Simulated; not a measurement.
P11+, 4 electrons, occupied as [He] 2s1.75 3d0.25 (fractional occupations, a model configuration). Calculated with a radial shooting solver on a logarithmic mesh with Libxc functionals: non-relativistic Kohn-Sham, PBEsol, spin-polarised, spherical densities, point nucleus; open shells are filled with parallel spins first.

Unscreened Slater integrals over Kohn-Sham orbitals (hartree). They are taken over the spin-up orbitals.

integral,value
"F0(3d,3d)",1.0425
"F2(3d,3d)",0.54531
"F4(3d,3d)",0.35435
"F0(3d,2s)",1.2824
"G2(3d,2s)",0.38754
"F0(3d,1s)",1.3534
"G2(3d,1s)",0.0084733
"F0(2s,2s)",2.0319
"F0(2s,1s)",2.8400
"G0(2s,1s)",0.27515
"F0(1s,1s)",9.1022

Derived for the open shells (J is the average intra-shell exchange parameter used in DFT+U). 3d: Racah B = F2/49 - 5 F4/441 = 0.007111 hartree, C = 35 F4/441 = 0.02812 hartree, C/B = 3.95, F4/F2 = 0.650, J = (F2 + F4)/14 = 0.06426 hartree.

Cost: the calculation behind this took 0.05 s of wall time on one thread (processor not recorded).
